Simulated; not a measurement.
Es25+, 74 electrons, occupied as [Xe] 4f14 5d6. All-electron calculation, scalar-relativistic Kohn-Sham, SCAN, spin-polarised, spherical densities, finite nucleus; open shells are filled with parallel spins first (spin-orbit coupling, left out, can overturn this in heavy ions); meta-GGA in the generalised Kohn-Sham scheme; Fermi nuclear charge, rms radius 5.85 fm (estimated from 0.836 A^(1/3) + 0.57 fm). Program: a radial shooting solver on a logarithmic mesh with Libxc functionals.

Radial electron density D(r) = 4 pi r^2 rho(r):

| r (bohr) | D(r) (e/bohr) | spin D(r) |
|---|---|---|
| 0.0007593 | 23.41 | -0.000200 |
| 0.000863 | 27.43 | -0.000233 |
| 0.0009887 | 32.34 | -0.000273 |
| 0.001124 | 37.62 | -0.000315 |
| 0.001287 | 43.98 | -0.000365 |
| 0.001463 | 50.71 | -0.000417 |
| 0.001676 | 58.67 | -0.000476 |
| 0.001905 | 66.89 | -0.000536 |
| 0.002183 | 76.35 | -0.000601 |
| 0.002481 | 85.81 | -0.000664 |
| 0.002842 | 96.27 | -0.000728 |
| 0.00323 | 106.2 | -0.000783 |
| 0.003701 | 116.6 | -0.000833 |
| 0.004207 | 125.7 | -0.000867 |
| 0.004819 | 134.2 | -0.000882 |
| 0.005477 | 140.5 | -0.000872 |
| 0.006275 | 145.0 | -0.000823 |
| 0.007132 | 146.8 | -0.000723 |
| 0.008171 | 146.0 | -0.000523 |
| 0.009362 | 142.7 | -0.000144 |
| 0.01064 | 137.9 | 0.000533 |
| 0.01219 | 132.5 | 0.00194 |
| 0.01385 | 128.6 | 0.00440 |
| 0.01587 | 127.6 | 0.00945 |
| 0.01804 | 131.3 | 0.0182 |
| 0.02067 | 140.8 | 0.0352 |
| 0.02349 | 154.5 | 0.0629 |
| 0.02691 | 171.8 | 0.113 |
| 0.03059 | 187.0 | 0.188 |
| 0.03505 | 197.4 | 0.309 |
| 0.03983 | 198.5 | 0.472 |
| 0.04563 | 189.8 | 0.703 |
| 0.05186 | 175.9 | 0.965 |
| 0.05942 | 162.1 | 1.26 |
| 0.06753 | 157.2 | 1.48 |
| 0.07737 | 164.2 | 1.57 |
| 0.08794 | 178.7 | 1.45 |
| 0.1007 | 192.1 | 1.04 |
| 0.1145 | 191.8 | 0.512 |
| 0.1312 | 173.8 | 0.0450 |
| 0.1503 | 146.2 | 0.0448 |
| 0.1708 | 126.3 | 0.659 |
| 0.1957 | 122.6 | 1.79 |
| 0.2224 | 132.7 | 2.77 |
| 0.2548 | 142.5 | 2.96 |
| 0.2896 | 136.7 | 2.04 |
| 0.3318 | 112.4 | 0.549 |
| 0.3771 | 83.09 | -0.0659 |
| 0.4321 | 58.98 | 1.16 |
| 0.4911 | 47.25 | 3.92 |
| 0.5626 | 41.55 | 7.14 |
| 0.6395 | 35.76 | 8.67 |
| 0.7326 | 26.08 | 7.86 |
| 0.8327 | 15.84 | 5.54 |
| 0.954 | 7.311 | 2.90 |
| 1.084 | 2.745 | 1.21 |
| 1.242 | 0.7219 | 0.347 |
| 1.412 | 0.1512 | 0.0781 |
| 1.617 | 0.01992 | 0.0109 |
| 1.838 | 0.002008 | 0.00115 |
| 2.106 | 0.0001097 | 0.0000644 |

D(r) has 4 maxima, at r = 0.00736, 0.0380, 0.107, 0.261 bohr, and minima at 0.0154, 0.0670, 0.188 bohr, inside which lie 1.82, 10.72, 30.24 electrons.

Cost: the run behind this took 0.34 s of wall time on one thread (processor not recorded).
